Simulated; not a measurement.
Input (revPBE/def2-TZVPD):

Input:
```yaml
crystal:
  periodic: [false, false, false]
  atoms:
    - {symbol: Se, position_ang: [0.04635993, 0.01112082, 0.51766267]}
    - {symbol: F, position_ang: [0.55151534, 1.05798314, -0.93005860]}
    - {symbol: F, position_ang: [-0.72665283, -1.09999510, -1.02555591]}
basis:
  gaussian:
    orbitals: def2-TZVPD
hamiltonian:
  xc: {name: revPBE}
total_charge: -1
magnetization: {spin_polarized: true, initial_magnetization: 1}
output: {forces: true}
```

End of the output:

```
mean field: 0.48 GiB planned
mean field evaluation 1: about -70775.0271 eV, gradient 3.4e1 eV
mean field evaluation 2: about -70763.0860 eV, gradient 7.1e1 eV
mean field evaluation 4: about -70778.8994 eV, gradient 8.5e0 eV
mean field evaluation 8: about -70779.1461 eV, gradient 4.6e-2 eV
mean field evaluation 16: about -70779.1342 eV, gradient 2.9e-5 eV
mean field evaluation 32: about -70779.1342 eV, gradient 2.9e-5 eV
mean field -70779.13424061 eV, -2601.0852075221 hartree, gradient 2.9e-5 eV, S^2 0.752402; 1 other end points of the search recorded, 0 dependent functions left out
the calculation of the forces begins
reference -70779.13430061 eV, -2601.0852097271 hartree; 27, 26 occupied and 110, 111 virtual orbitals, 817 factors
Total energy: -70779.13430061 eV, -2601.0852097271 hartree
Atom 0 at     0.046360     0.011121     0.517663 Å, force    -0.070444    -0.154464     0.266811 eV/Å
Atom 1 at     0.551515     1.057983    -0.930059 Å, force     0.124164     0.241810    -0.237138 eV/Å
Atom 2 at    -0.726653    -1.099995    -1.025556 Å, force    -0.053720    -0.087347    -0.029673 eV/Å
Dipole moment:     0.101503     0.117940     0.416735 e Å
```
